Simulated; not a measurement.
Bk57+, 40 electrons, occupied as [Kr] 4d4.

Method: Dirac Kohn-Sham, LB94 model potential, spin-unpolarised, spherical densities, finite nucleus; open shells fill j = l - 1/2 first; Fermi nuclear charge, rms radius 5.82 fm (estimated from 0.836 A^(1/3) + 0.57 fm); computed with a radial shooting solver on a logarithmic mesh with Libxc functionals.

Energy parts (hartree):
kinetic: 38139.1570
electron-nucleus: -72991.5293
Hartree: 5573.0338
(The LB94 potential has no energy functional, so no total or exchange-correlation energy is given.)

Orbitals (lengths in bohr, moments of r in powers of bohr; r(max) is where P^2 peaks):
orbital,occ.,eigenvalue (hartree),<r^4>,r(max),<r>,<1/r>,small-component weight
1s1/2,2,-4971.383,1.466e-07,0.007355,0.01259,135.2,1.44e-01
2s1/2,2,-1043.063,0.00001923,0.04465,0.05191,34.65,3.45e-02
2p1/2,2,-1013.657,0.00001075,0.03129,0.04164,34.72,3.47e-02
2p3/2,4,-828.5890,0.00002231,0.04093,0.05256,24.29,2.87e-02
3s1/2,2,-351.4833,0.0006515,0.1259,0.1342,12.66,1.22e-02
3p1/2,2,-337.9992,0.0005423,0.1160,0.1255,12.60,1.21e-02
3p3/2,4,-293.7108,0.0008988,0.1345,0.1441,9.847,1.04e-02
3d3/2,4,-272.6381,0.0005524,0.1028,0.1237,9.727,1.03e-02
3d5/2,6,-263.8510,0.0006354,0.1077,0.1291,9.205,9.86e-03
4s1/2,2,-163.3412,0.009738,0.2682,0.2719,5.938,5.32e-03
4p1/2,2,-157.2818,0.009323,0.2621,0.2665,5.873,5.27e-03
4p3/2,4,-142.6875,0.01367,0.2921,0.2948,4.901,4.66e-03
4d3/2,4,-133.3858,0.01206,0.2746,0.2813,4.792,4.51e-03
4d5/2,0,-130.4702,0.01328,0.2825,0.2888,4.604,4.37e-03
5s1/2,0,-94.53324,0.07837,0.4802,0.4645,3.393,2.91e-03
5p1/2,0,-91.59376,0.07903,0.4793,0.4633,3.352,2.87e-03
5p3/2,0,-85.08413,0.1059,0.5200,0.4993,2.928,2.64e-03

The highest occupied level is 4d3/2 at -3629.6 eV. The electron density at the nucleus is 9.464e+06 e/bohr^3. For comparison, the ionisation energy in NIST's Atomic Spectra Database is 3630 eV (theoretical). In exact Kohn-Sham theory the highest level is minus the ionisation energy, but local and semilocal functionals leave it too shallow, through self-interaction and a potential that decays too fast; potentials with the right tail come closer.

Beside tabulated values, note that spin-unpolarised runs miss the spin-polarisation part of the exchange energy of open shells.

Timing: the run behind this took 0.13 s of wall time on one thread (processor not recorded).
